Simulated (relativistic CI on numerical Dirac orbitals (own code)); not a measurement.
**No⁸³⁺: sensitivity of the levels to the model**

Base calculation: Dirac-Coulomb-Breit CI, KLI orbitals optimised for each configuration, QED by a radiative potential, unscaled Slater integrals.

CI space (outside the closed core [Ne]): 3s2 3p6 3d, 3s2 3p5 3d2, 3s 3p6 3d2, 3s2 3p6 4s, 3s2 3p6 4p, 3s2 3p6 4d, 3s2 3p5 3d 4s, 3s2 3p6 4f, 3s2 3p5 3d 4p, 3p6 3d3, 3p5 3d4, 3p5 3d3 4s. Double excitations out of closed p, d and f shells are left out; levels of such configurations are missing from the list, as are those of other unlisted configurations, and high levels can miss mixing partners. These lack a partner that the ground configuration has and come out too high: 3s2 3p5 3d 4p.

The lowest level and the first level of each name with at least 55 % of one term (blank where a level has no safe partner in the second run):

| Level | Base (eV) | Shift (eV) |
| --- | --- | --- |
| 3s2 3p6 3d 2D_3/2 | 0.00 | 0.00 |
| 3s2 3p6 3d 2D_5/2 | 341.94 | +0.01 |
| 3s2 3p5 3d2 4D°_1/2 | 396.92 | -0.61 |
| 3s2 3p5 3d2 4G°_9/2 | 725.46 | -0.61 |
| 3s2 3p5 3d2 2H°_11/2 | 740.88 | -0.61 |
| 3s2 3p5 3d2 2G°_9/2 | 768.47 | -0.61 |
| 3s2 3p5 3d2 2F°_5/2 | 806.94 | -0.62 |
| 3s2 3p5 3d2 2P°_1/2 | 815.42 | -0.62 |
| 3s2 3p5 3d2 4G°_11/2 | 1065.31 | -0.62 |
| 3s2 3p5 3d2 2H°_9/2 | 2470.14 | -0.62 |
| 3s 3p6 3d2 4F_3/2 | 2494.88 | -0.38 |
| 3s 3p6 3d2 4F_7/2 | 2831.24 | -0.40 |
| 3s 3p6 3d2 4P_3/2 | 2847.56 | -0.40 |
| 3s 3p6 3d2 2G_9/2 | 2855.57 | -0.40 |

At this charge energies of transitions that change n are usually good to better than 1 %, and those within a shell (Δn = 0) to a few per cent.

Problem. One thing was changed in a second run, which moved the levels as shown. Which?
A. Breit term removed
B. one mean potential for all configurations
C. QED terms removed
D. configuration mixing switched off

Solution. B. One mean potential for all configurations. One potential for all configurations removes the relaxation of the orbitals, which moves whole configurations and changes the integrals a little.

LS names give the leading component of a level, which can be under half, so a name can repeat, a term be missing and a line seem to break the LS rules.

Of two timed runs behind this, the shorter needed 0.34 s of wall time and the longer 0.5 s, on one thread of Arm Neoverse V2. The hosts were shared, so the times are rough.
